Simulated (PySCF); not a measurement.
GaH2ClO2

GaH2ClO2 is a small molecule, neutral, singlet. The structure, one conformer, was relaxed in the gas phase by PBE0-D3(BJ)/def2-SVP. No frequency run checks that it is a minimum.

SMILES: [OH][Ga]([OH])[Cl]

```csv
atom,x (Å),y (Å),z (Å)
O1,0.648,0.553,1.599
Ga2,0.231,0.337,-0.103
O3,-0.776,-1.033,-0.601
Cl4,0.958,1.745,-1.524
H5,0.275,-0.135,2.161
H6,-0.952,-1.062,-1.548
```

Shieldings: GIAO PBE0/pcSseg-2. Shifts are against computed references at the same level: H TMS (σ 31.24 ppm). Core levels by delta-SCF with SCAN, pcX-2 on the ionised atom and pcseg-1 elsewhere, spin-free X2C (2p3/2 is the spin-free 2p value less a third of a first-order spin-orbit splitting); from the vacuum level, for chosen atoms.

**Question.** Give the NMR and core-level values of the distinct atoms.

**Answer.** 
```json
{"atoms": "O1", "bonded to": "1 Ga + 1 H", "σ (ppm)": "285.7", "δ (ppm)": "-", "core level (eV)": "1s 538.61"}
{"atoms": "Ga2", "bonded to": "1 Cl + 2 O", "σ (ppm)": "1449.5", "δ (ppm)": "-", "core level (eV)": "-"}
{"atoms": "O3", "bonded to": "1 Ga + 1 H", "σ (ppm)": "265.6", "δ (ppm)": "-", "core level (eV)": "1s 538.55"}
{"atoms": "Cl4", "bonded to": "1 Ga", "σ (ppm)": "974.5", "δ (ppm)": "-", "core level (eV)": "2p3/2 206.08"}
{"atoms": "H5", "bonded to": "1 O", "σ (ppm)": "29.49", "δ (ppm)": "1.75", "core level (eV)": "-"}
{"atoms": "H6", "bonded to": "1 O", "σ (ppm)": "29.30", "δ (ppm)": "1.94", "core level (eV)": "-"}
```

Values are those of this one static structure; atoms that internal rotation interchanges would show their mean in an NMR spectrum.

**Question.** By CAM-B3LYP/def2-SVPD (TDDFT singlets, Tamm-Dancoff triplets, ionisation by delta-SCF), where does absorption start, and what does vertical ionisation take?

**Answer.** The first singlet with intensity lies at 6.69 eV (f 0.054); what lies below it is dark. The lowest singlet lies at 6.49 eV (f 0.000), the strongest of the first 6 at 7.55 eV (f 0.134), the lowest triplet at 6.09 eV; vertical ionisation takes 11.99 eV.

Shieldings and excitations lack spin-orbit coupling, which matters at and next to atoms heavier than Zn.

Time and hardware: 3 timed runs behind this (inputs of 6 atoms) needed 22 s to 2.1 min of wall time each, on one thread of Arm Neoverse N1. Of these: PBE0/pcSseg-2 NMR shielding, 31 s; TDDFT CAM-B3LYP/def2-SVPD, 2.1 min. Each time covers all that its run computed. The hosts were shared with other jobs.
